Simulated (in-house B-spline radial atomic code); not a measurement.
Ionisation energies with and without relativity, with size and susceptibility from the Dirac run. Dirac energy differences include first-order Breit, QED and recoil terms. NIST's values go from ground level to ground level; the uncertainty of those that are theory runs from under 0.1 % in few-electron ions to several per cent in heavy many-electron ones. Computed with an all-electron radial atomic-structure program (B-spline basis): non-relativistic Hartree-Fock and Dirac-Hartree-Fock, averages of the configuration (point nuclei without relativity, finite nuclei with it).

For ions that NIST doesn't list, the configuration is carried over from the isoelectronic series.

```csv
ion,configuration,configuration after,ionisation non-relativistic (eV),ionisation Dirac Breit and QED (eV),tabulated value (eV),tabulated kind,radius at density 0.001 (bohr),diamagnetic susceptibility (10⁻⁶ cm³/mol)
N+,[He] 2s2 2p2,[He] 2s2 2p1,28.07,28.07,29.60125,semi-empirical,2.988,-6.1989
Ne+,[He] 2s2 2p5,[He] 2s2 2p4,41.05,41.02,40.96297,measured,2.578,-5.346
Cl+,[Ne] 3s2 3p4,[Ne] 3s2 3p3,24.32,24.30,23.81364,measured,3.566,-16.374
Te+,[Kr] 4d10 5s2 5p3,[Kr] 4d10 5s2 5p2,17.15,17.19,18.6,measured,4.282,-39.644
Gd+,[Xe] 4f7 5d1 6s1,[Xe] 4f7 5d1,10.44,11.09,12.076,semi-empirical,4.652,-47.79
Ho+,[Xe] 4f11 6s1,[Xe] 4f11,10.25,10.89,11.781,semi-empirical,4.463,-43.096
Er+,[Xe] 4f12 6s1,[Xe] 4f12,10.34,11.02,11.916,semi-empirical,4.44,-42.318
Yb+,[Xe] 4f14 6s1,[Xe] 4f14,10.52,11.27,12.17919,measured,4.396,-40.838
Lu+,[Xe] 4f14 6s2,[Xe] 4f14 6s1,11.80,12.60,14.13,semi-empirical,4.743,-46.193
Pt+,[Xe] 4f14 5d9,[Xe] 4f14 5d8,18.83,17.94,18.56,measured,3.791,-38.107
Mt+,[Rn] 5f14 6d6 7s2,[Rn] 5f14 6d5 7s2,-,19.05,-,-,4.265,-56.748
```

Run times: 43 timed runs behind this took 0.03 to 2.3 s of wall time each (median 0.71 s), on one thread (processor not recorded).
